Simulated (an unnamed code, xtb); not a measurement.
One start, two levels: C2H6F2Si (intended: SMILES C[SiH2]C(F)F), torsions set: C1-Si2-C3-F4 = 0 deg, H6-C1-Si2-C3 = 180 deg.

```xyz
11

C      0.5087     0.1090     1.4766
Si     0.4346     0.5250    -0.3421
C     -0.8160    -0.5728    -1.1893
F     -1.3832    -1.4269    -0.2633
F     -1.8024     0.2070    -1.7618
H      1.2526     0.7634     1.9756
H      0.8071    -0.9520     1.6004
H     -0.4897     0.2682     1.9332
H      1.7586     0.3137    -0.9455
H      0.0403     1.9318    -0.5056
H     -0.3103    -1.1665    -1.9782
```
Charge 0, spin multiplicity 1.

With GFN2-xTB in xtb the first stationary point (first-order saddle, 45i cm⁻¹; C1) lies 20.68 kJ/mol below the start; after following the imaginary mode down by a further 3.59 kJ/mol, the intended bonds are there; point group C1.

### Question
What does PBE-D3(BJ)/def2-TZVP, restricted in the unnamed code give from the same start?

### Answer
The same connectivity: the first stationary point (minimum) lies 20.06 kJ/mol below the start; the intended bonds are there; point group Cs.
Bonds (Å): C1–Si2 1.872, C1–H6 1.099, C1–H7 1.099, C1–H8 1.099, Si2–C3 1.931, Si2–H9 1.496, Si2–H10 1.496, C3–F4 1.390, C3–F5 1.390, C3–H11 1.105; angles (°): Si2–C1–H6 111.0, Si2–C1–H7 110.3, Si2–C1–H8 110.3, H6–C1–H7 108.4, H6–C1–H8 108.4, H7–C1–H8 108.3, C1–Si2–C3 108.9, C1–Si2–H9 112.5, C1–Si2–H10 112.5, C3–Si2–H9 106.8, C3–Si2–H10 106.8, H9–Si2–H10 109.0, Si2–C3–F4 109.8, Si2–C3–F5 109.8 (the first ones only).  Bonds are judged by distance (1.2 times the sum of covalent radii, 1.32 for bridging hydrogen, 1.5 where pieces are held stiffly; atoms across a flat four-ring of two O, N, S or halogen bridges, and doubly bridged s-block atoms, are not joined).
